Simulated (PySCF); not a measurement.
# Circular dichroism: `InChI=1S/C4H11FSi2/c1-2-3-4(5)7-6-3/h3-4H,2,6-7H2,1H3/t3-,4-/m0/s1`

Molfile (atoms numbered from 1):
```
C4H11FSi2
     RDKit          3D

 18 18  0  0  0  0  0  0  0  0999 V2000
    2.4461   -0.1335    0.3049 C   0  0  0  0  0  0  0  0  0  0  0  0
    1.2250   -0.7018   -0.4031 C   0  0  0  0  0  0  0  0  0  0  0  0
    0.0379    0.2479   -0.3197 C   0  0  2  0  0  0  0  0  0  0  0  0
   -0.7528    0.6002    1.4124 Si  0  0  0  0  0  4  0  0  0  0  0  0
   -2.6214    0.5177    0.0168 Si  0  0  0  0  0  4  0  0  0  0  0  0
   -1.2108   -0.2424   -1.0857 C   0  0  2  0  0  0  0  0  0  0  0  0
   -1.3099   -1.6309   -0.9942 F   0  0  0  0  0  0  0  0  0  0  0  0
    2.7616    0.7974   -0.1629 H   0  0  0  0  0  0  0  0  0  0  0  0
    2.2147    0.0709    1.3490 H   0  0  0  0  0  0  0  0  0  0  0  0
    3.2744   -0.8373    0.2642 H   0  0  0  0  0  0  0  0  0  0  0  0
    1.4684   -0.8954   -1.4527 H   0  0  0  0  0  0  0  0  0  0  0  0
    0.9521   -1.6580    0.0487 H   0  0  0  0  0  0  0  0  0  0  0  0
    0.3291    1.2013   -0.7761 H   0  0  0  0  0  0  0  0  0  0  0  0
   -0.5170   -0.4872    2.3684 H   0  0  0  0  0  0  0  0  0  0  0  0
   -0.2706    1.8408    2.0337 H   0  0  0  0  0  0  0  0  0  0  0  0
   -3.1180    1.7607   -0.5871 H   0  0  0  0  0  0  0  0  0  0  0  0
   -3.7493   -0.4059    0.1321 H   0  0  0  0  0  0  0  0  0  0  0  0
   -1.1683   -0.0382   -2.1602 H   0  0  0  0  0  0  0  0  0  0  0  0
  1  2  1  0
  2  3  1  0
  3  4  1  0
  4  5  1  0
  5  6  1  0
  6  7  1  0
  6  3  1  0
  1  8  1  0
  1  9  1  0
  1 10  1  0
  2 11  1  0
  2 12  1  0
  3 13  1  6
  4 14  1  0
  4 15  1  0
  5 16  1  0
  5 17  1  0
  6 18  1  6
M  END
```

Method used: TDDFT wB97X-D/def2-SVPD circular dichroism and optical rotation, one conformer, gas phase (PySCF). Geometry: GFN2-xTB.

The molecule is flexible and this is one conformer; a measurement averages over conformers. Singlets 4 and 5 lie within 0.01 eV of each other, so their separate moments and overlaps can depend on how they mix.

Assign R or S to each stereocentre.

C3 S, C6 S.

Which excitations and rotatory strengths does the calculation give?

Rotatory strengths R in 10⁻⁴⁰ esu² cm², velocity form and length form (origin at the centre of mass); f in length form.
```
state  E (eV)  λ (nm)      f  R (velocity)  R (length)                                    main
    1    6.24     199  0.006         +18.0       +17.5        HOMO→LUMO+1 0.55, HOMO→LUMO 0.26
    2    6.41     193  0.015          -1.2        -1.6    HOMO−1→LUMO+1 0.58, HOMO−1→LUMO 0.21
    3    6.56     189  0.007          +3.3        +3.3        HOMO→LUMO 0.47, HOMO→LUMO+1 0.25
    4    6.85     181  0.042         +27.5       +26.4    HOMO→LUMO+2 0.39, HOMO−1→LUMO+2 0.35
    5    6.86     181  0.130         -20.3       -20.6      HOMO−1→LUMO 0.28, HOMO→LUMO+2 0.24
    6    7.11     174  0.211         +32.5       +31.4    HOMO−1→LUMO 0.39, HOMO−1→LUMO+1 0.20
    7    7.32     169  0.018          -6.0        -6.1    HOMO−2→LUMO+1 0.64, HOMO−2→LUMO 0.23
    8    7.61     163  0.005          -5.5        -5.4    HOMO−2→LUMO 0.51, HOMO−2→LUMO+1 0.20
    9    7.70     161  0.004          +0.6        +0.6                      HOMO−1→LUMO+3 0.83
   10    7.75     160  0.033          +4.6        +4.1      HOMO→LUMO+3 0.69, HOMO−2→LUMO 0.10
   11    8.01     155  0.072         -34.9       -34.5  HOMO−2→LUMO+2 0.73, HOMO−2→LUMO+3 0.11
   12    8.29     150  0.013         +12.7       +13.5      HOMO→LUMO+6 0.35, HOMO→LUMO+4 0.25
   13    8.32     149  0.017         +10.3       +11.3      HOMO−4→LUMO 0.22, HOMO−3→LUMO 0.22
   14    8.44     147  0.020         -19.8       -21.0      HOMO→LUMO+4 0.26, HOMO→LUMO+7 0.22
   15    8.47     146  0.017         +19.6       +18.7    HOMO−4→LUMO 0.22, HOMO−3→LUMO+2 0.14
   16    8.57     145  0.047          +4.6        +4.6  HOMO−1→LUMO+5 0.39, HOMO−1→LUMO+9 0.18
```

Among the states computed, the strongest CD band (largest |R|) is state 11. The largest dissymmetry factor in size, g = 4R/(D+G), with D and G the electric and magnetic dipole strengths, is +0.026 for state 1 (velocity form, f = 0.007), among bands with |R| over 0.5. The mirror image has the same energies and oscillator strengths and all R with the opposite sign.

Cost: the PySCF run behind this (18 atoms in its input) took 2.4 min (wall time) on one thread of Arm Neoverse V1, with a peak memory of 1.1 GiB. The host was shared with other jobs.
